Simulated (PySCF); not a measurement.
Al2H6O2, neutral, multiplicity 1. Atoms are numbered in the order given.

```xyz
10

Al     0.0000     0.0000     1.4444
Al     0.0000     0.0000    -1.4444
O      0.0000     1.1914     0.0000
H      0.0000     2.1557     0.0000
H      1.3840     0.0000     2.2187
H     -1.3840     0.0000     2.2187
O      0.0000    -1.1914     0.0000
H      0.0000    -2.1557     0.0000
H      1.3840     0.0000    -2.2187
H     -1.3840     0.0000    -2.2187
```

Coordinates come from a TPSSh-D3(BJ)/def2-SVP optimisation. The geometry has at least one imaginary mode, so it is a saddle point at that level. The isomer is the one that the SMILES or the coordinates give; other isomers of the formula were not compared.

Computed with PBE0/pcSseg-1 run with PySCF.

GIAO shieldings, no solvent; atoms alike by connectivity are averaged. δ = σ(ref) − σ: ¹⁷O against H2O (σ = 334.2 ppm); ¹H against TMS (σ = 31.56 ppm), references at their B3LYP-D3(BJ)/def2-TZVP geometries, non-relativistic.

Computed chemical shifts:
| nucleus | atoms | count | δ (ppm) |
|---|---|---|---|
| ¹⁷O | O3, O7 | 2 | 24.6 |
| ¹H | H5, H6, H9, H10 | 4 | 4.75 |
| ¹H | H4, H8 | 2 | 1.72 |
